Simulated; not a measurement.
Reactions of C$_{3}$H$_{8}$SSi (`C[SiH2]CC=S`).

Calculated with an electronic-structure code (gas phase, PBE0-D4/def2-TZVP geometries, no zero-point term in ΔE). CBS: MP2 limit from def2 TZ/QZ plus the TZ coupled-cluster correction, frozen cores. This one scheme is used for every species. Functionals use def2-TZVPP. For Se outer-core shells are correlated without core-valence functions, which leaves a few kJ/mol of doubt a bond. Scalar relativity is left out up to krypton. Each species was taken in one conformer, which may not be the lowest.

```json
{"reaction": "`C[SiH2]CC=S` + `C=N` → `C=N[SiH2]C` + `CC=S`", "MP2/CBS(def2) (kcal/mol)": "-8.4", "HF/CBS(def2) (kcal/mol)": "-12.8", "PBE0-D4 (kcal/mol)": "-7.4"}
{"reaction": "`C[SiH2]CC=S` + `[SiH3]S` → `[SiH3]SCC=S` + `C[SiH3]`", "MP2/CBS(def2) (kcal/mol)": "12.2", "HF/CBS(def2) (kcal/mol)": "14.3", "PBE0-D4 (kcal/mol)": "12.8"}
{"reaction": "`C[SiH2]CC=S` + `C[SeH]` → `C[Se]CC=S` + `C[SiH3]`", "MP2/CBS(def2) (kcal/mol)": "6.1", "HF/CBS(def2) (kcal/mol)": "9.7", "PBE0-D4 (kcal/mol)": "7.7"}
{"reaction": "`C[SiH2]CC=S` + `OB(O)O` → `C[SiH2]OB(O)O` + `CC=S`", "MP2/CBS(def2) (kcal/mol)": "-21.7", "HF/CBS(def2) (kcal/mol)": "-28.3", "PBE0-D4 (kcal/mol)": "-19.9"}
```

Question: Give the CCSD(T)/CBS values in the same order. (Estimate.)

Answer: Computed: -8.4, 12.4, 7.0, -22.5 kcal/mol.

Largest T1 diagnostic: 0.016, for `CC=S`.

Wall-clock times of runs on species here (5 to 13 atoms): PBE0-D4/def2-TZVPP single point (11 runs), 0.7 to 4.8 s each on 2 to 4 threads, plus one NVIDIA H100 GPU for one of the runs; PBE0-D4/def2-TZVP vibrational analysis (8 runs), 11 s to 4 min each on 2 to 4 threads. They ran on various AMD EPYC and Arm Neoverse processors (where recorded). Some hosts and some GPUs were shared, and the program was a development build.
